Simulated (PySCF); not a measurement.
In(H)(F)2(NH3) (F₂H₄InN), SMILES N.[F][InH][F] (of its parts, which are bonded in the computed structure), neutral, multiplicity 1. Atoms are numbered in the order given.

```xyz
8

In     0.3289    -0.2700     0.0000
H      1.0772    -1.8043     0.0000
F      0.2094     0.9027     1.5995
F      0.2094     0.9027    -1.5995
N     -1.9978    -0.1575     0.0000
H     -2.1679     0.4194    -0.8286
H     -2.6406    -0.9498     0.0000
H     -2.1679     0.4194     0.8286
```
Charge 0, spin multiplicity 1.

Geometry: B3LYP-D3(BJ)/def2-SVP. The def2 effective core potentials stand for the cores of In; spin–orbit coupling is left out.

These are PBE/def2-TZVP (PySCF) values and carry that method's errors.

ESP charges are fitted to the potential on shells at 1.4 to 2.0 van der Waals radii. Atomic charges (e):

```
atom  ESP fit  Mulliken  Löwdin
----  -------  --------  ------
In1      0.90      0.86    0.26
H2      -0.18     -0.08   -0.07
F3      -0.47     -0.49   -0.28
F4      -0.47     -0.49   -0.28
N5      -0.82     -0.64   -0.16
H6       0.35      0.29    0.18
H7       0.34      0.26    0.16
H8       0.35      0.29    0.18
```
